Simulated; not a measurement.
Values are calculated unless marked as measured or tabulated.
Hg+, 79 electrons, occupied as [Xe] 4f14 5d10 6s1. Code: a radial shooting solver on a logarithmic mesh with Libxc functionals. Model: Dirac Kohn-Sham, XLYP, spin-unpolarised, spherical densities, finite nucleus; Fermi nuclear charge, rms radius 5.4648 fm.

Unscreened Slater integrals over Kohn-Sham orbitals (hartree). Large and small components are both included.

\begin{tabular}{lr}
integral & value \\ \hline
F0(6s1/2,6s1/2) & 0.35670 \\
F0(6s1/2,5d5/2) & 0.42227 \\
G2(6s1/2,5d5/2) & 0.10324 \\
F0(6s1/2,5d3/2) & 0.42578 \\
G2(6s1/2,5d3/2) & 0.094144 \\
F0(6s1/2,5p3/2) & 0.44463 \\
G1(6s1/2,5p3/2) & 0.034214 \\
F0(5d5/2,5d5/2) & 0.60479 \\
F2(5d5/2,5d5/2) & 0.30927 \\
F4(5d5/2,5d5/2) & 0.20354 \\
F0(5d5/2,5d3/2) & 0.61722 \\
F2(5d5/2,5d3/2) & 0.31580 \\
G2(5d5/2,5d3/2) & 0.31531 \\
G4(5d5/2,5d3/2) & 0.20779 \\
F0(5d5/2,5p3/2) & 0.69452 \\
F2(5d5/2,5p3/2) & 0.34106 \\
G1(5d5/2,5p3/2) & 0.41242 \\
G3(5d5/2,5p3/2) & 0.25448 \\
F0(5d3/2,5d3/2) & 0.63048 \\
F2(5d3/2,5d3/2) & 0.32346 \\
F0(5d3/2,5p3/2) & 0.71372 \\
F2(5d3/2,5p3/2) & 0.35673 \\
G1(5d3/2,5p3/2) & 0.43919 \\
G3(5d3/2,5p3/2) & 0.27117 \\
F0(5p3/2,5p3/2) & 0.84174 \\
F2(5p3/2,5p3/2) & 0.45268 \\
\end{tabular}

The run behind this needed 0.22 s of wall time on one thread (processor not recorded).
